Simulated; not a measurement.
Species: the radium ion Ra2+. Configuration: [Rn] (the NIST ground configuration). Method: scalar-relativistic Kohn-Sham, PBE, spin-polarised, spherical densities, point nucleus; computed with a radial shooting solver on a logarithmic mesh with Libxc functionals.

Radial electron density D(r) = 4 pi r^2 rho(r):

| r (bohr) | D(r) (e/bohr) |
|---|---|
| 0.001619 | 33.12 |
| 0.00187 | 39.48 |
| 0.002176 | 47.15 |
| 0.002513 | 55.32 |
| 0.002926 | 64.83 |
| 0.003379 | 74.52 |
| 0.003934 | 85.16 |
| 0.00458 | 95.78 |
| 0.005289 | 105.3 |
| 0.006158 | 114.0 |
| 0.007111 | 120.4 |
| 0.008279 | 124.5 |
| 0.009561 | 125.4 |
| 0.01113 | 123.4 |
| 0.01285 | 119.4 |
| 0.01496 | 114.4 |
| 0.01728 | 111.0 |
| 0.02012 | 111.3 |
| 0.02324 | 117.1 |
| 0.02705 | 129.2 |
| 0.03149 | 145.4 |
| 0.03637 | 160.2 |
| 0.04234 | 169.7 |
| 0.04889 | 169.0 |
| 0.05692 | 158.3 |
| 0.06574 | 144.3 |
| 0.07653 | 134.9 |
| 0.08838 | 137.4 |
| 0.1029 | 150.3 |
| 0.1188 | 161.4 |
| 0.1383 | 158.4 |
| 0.161 | 137.0 |
| 0.186 | 111.4 |
| 0.2165 | 96.61 |
| 0.2501 | 100.6 |
| 0.2911 | 111.9 |
| 0.3362 | 112.2 |
| 0.3914 | 94.20 |
| 0.452 | 68.77 |
| 0.5262 | 47.39 |
| 0.6077 | 37.69 |
| 0.7075 | 33.99 |
| 0.817 | 30.22 |
| 0.9512 | 23.66 |
| 1.107 | 16.62 |
| 1.279 | 11.78 |
| 1.489 | 8.884 |
| 1.719 | 7.182 |
| 2.002 | 5.466 |
| 2.312 | 3.722 |
| 2.691 | 2.076 |
| 3.108 | 0.9865 |
| 3.618 | 0.3619 |
| 4.178 | 0.1109 |
| 4.864 | 0.02378 |
| 5.618 | 0.004018 |
| 6.54 | 0.0004187 |

D(r) has 4 maxima, at r = 0.00933, 0.0451, 0.126, 0.315 bohr, and minima at 0.0186, 0.0797, 0.224 bohr, inside which lie 1.86, 10.88, 30.05 electrons.

The run behind this needed 0.25 s on one thread (processor not recorded).
